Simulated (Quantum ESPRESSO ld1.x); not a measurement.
Values are calculated unless marked as measured or tabulated.
The neptunium ion Np63+, 30 electrons, occupied as [Ar] 3d10 4s2. Code: ld1.x of Quantum ESPRESSO 7.5. Model: Dirac Kohn-Sham, LDA (Slater exchange, Perdew-Zunger correlation), spin-unpolarised, spherical densities, point nucleus.

Unscreened Slater integrals over Kohn-Sham orbitals (eV). Large and small components are both included.

F0(4s1/2,4s1/2): 87.056
F0(4s1/2,3d5/2): 108.24
G2(4s1/2,3d5/2): 10.838
F0(4s1/2,3d3/2): 109.08
G2(4s1/2,3d3/2): 10.614
F0(4s1/2,3p3/2): 106.01
G1(4s1/2,3p3/2): 11.389
F0(4s1/2,3p1/2): 108.82
G1(4s1/2,3p1/2): 11.354
F0(3d5/2,3d5/2): 183.45
F2(3d5/2,3d5/2): 94.520
F4(3d5/2,3d5/2): 61.064
F0(3d5/2,3d3/2): 186.92
F2(3d5/2,3d3/2): 95.537
G2(3d5/2,3d3/2): 92.564
G4(3d5/2,3d3/2): 59.755
F0(3d5/2,3p3/2): 170.29
F2(3d5/2,3p3/2): 81.168
G1(3d5/2,3p3/2): 85.260
G3(3d5/2,3p3/2): 57.239
F0(3d5/2,3p1/2): 182.07
G3(3d5/2,3p1/2): 65.595
F0(3d3/2,3d3/2): 190.68
F2(3d3/2,3d3/2): 96.897
F0(3d3/2,3p3/2): 173.02
F2(3d3/2,3p3/2): 80.720
G1(3d3/2,3p3/2): 82.608
G3(3d3/2,3p3/2): 55.430
F0(3d3/2,3p1/2): 185.51
G1(3d3/2,3p1/2): 102.44
F0(3p3/2,3p3/2): 162.79
F2(3p3/2,3p3/2): 80.557
F0(3p3/2,3p1/2): 172.26
G2(3p3/2,3p1/2): 79.410
F0(3p1/2,3p1/2): 184.50

Timing: the run behind this took 0.7 s of wall time on one thread (processor not recorded).
